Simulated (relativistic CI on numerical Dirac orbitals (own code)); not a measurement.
Bk⁷⁶⁺: q coefficients and field-shift factors

Computed by Dirac-Coulomb-Breit CI, separate exchange-only KLI orbitals for each configuration, derivatives by finite differences, unscaled Slater integrals, QED left out (own radial code, finite nucleus).

Configuration list (outside the closed core [Ne]): 3s2 3p6 3d3, 3s2 3p5 3d4, 3s 3p6 3d4, 3p6 3d5, 3s2 3p6 3d2 4s, 3s2 3p6 3d2 4p, 3s2 3p6 3d2 4d, 3s2 3p5 3d3 4s. Levels of other configurations are missing.

With x = (α/α₀)² − 1 an excitation energy changes as ω = ω₀ + qx; K = 2q/ω₀ is the relative enhancement. Terms are leading LS components, so labels can repeat. The field-shift factor is F = δν/δ⟨r²⟩ for the transition from the lowest level.

Lowest level 3s2 3p6 3d3 2D_3/2.

| Level | ω₀ (cm⁻¹) | q (cm⁻¹) | K | F (GHz/fm²) |
| --- | --- | --- | --- | --- |
| 3s2 3p6 3d3 4F_5/2 | 2012059 | 2.194e+06 | 2.18 | 209 |
| 3s2 3p6 3d3 4P_3/2 | 2081572 | 2.195e+06 | 2.11 | 209 |
| 3s2 3p6 3d3 2H_9/2 | 2106742 | 2.158e+06 | 2.05 | 210 |
| 3s2 3p6 3d3 2G_7/2 | 2124550 | 2.176e+06 | 2.05 | 209 |
| 3s2 3p6 3d3 4P_1/2 | 2144517 | 2.191e+06 | 2.04 | 208 |
| 3s2 3p6 3d3 2D_5/2 | 2439946 | 2.218e+06 | 1.82 | 215 |
| 3s2 3p5 3d4 2P°_3/2 | 3368227 | 365000 | 0.217 | 185 |
| 3s2 3p6 3d3 4F_7/2 | 4117955 | 4.383e+06 | 2.13 | 419 |
| 3s2 3p6 3d3 4F_9/2 | 4169466 | 4.37e+06 | 2.1 | 420 |
| 3s2 3p6 3d3 4P_3/2 | 4245386 | 4.402e+06 | 2.07 | 419 |
| 3s2 3p6 3d3 2H_11/2 | 4266592 | 4.351e+06 | 2.04 | 423 |
| 3s2 3p6 3d3 2P_1/2 | 4278889 | 4.397e+06 | 2.06 | 418 |
| 3s2 3p6 3d3 4P_5/2 | 4281783 | 4.389e+06 | 2.05 | 416 |
| 3s2 3p6 3d3 2F_7/2 | 4386396 | 4.374e+06 | 1.99 | 420 |
| 3s2 3p6 3d3 2F_5/2 | 4405347 | 4.402e+06 | 2 | 419 |
| 3s2 3p6 3d3 2D_3/2 | 4657130 | 4.417e+06 | 1.9 | 427 |
| 3s2 3p5 3d4 4D°_5/2 | 5305313 | 2.549e+06 | 0.961 | 392 |
| 3s2 3p5 3d4 4P°_1/2 | 5394293 | 2.548e+06 | 0.945 | 387 |
| 3s2 3p5 3d4 2D°_3/2 | 5402509 | 2.543e+06 | 0.941 | 392 |
| 3s2 3p5 3d4 4F°_9/2 | 5414323 | 2.517e+06 | 0.93 | 393 |
| 3s2 3p5 3d4 2F°_7/2 | 5423742 | 2.528e+06 | 0.932 | 393 |
| 3s2 3p5 3d4 2H°_11/2 | 5443943 | 2.487e+06 | 0.914 | 392 |
| 3s2 3p5 3d4 2F°_7/2 | 5496239 | 2.532e+06 | 0.921 | 395 |

At this charge energies of transitions that change n are usually good to better than 1 %, and those within a shell (Δn = 0) to a few per cent.
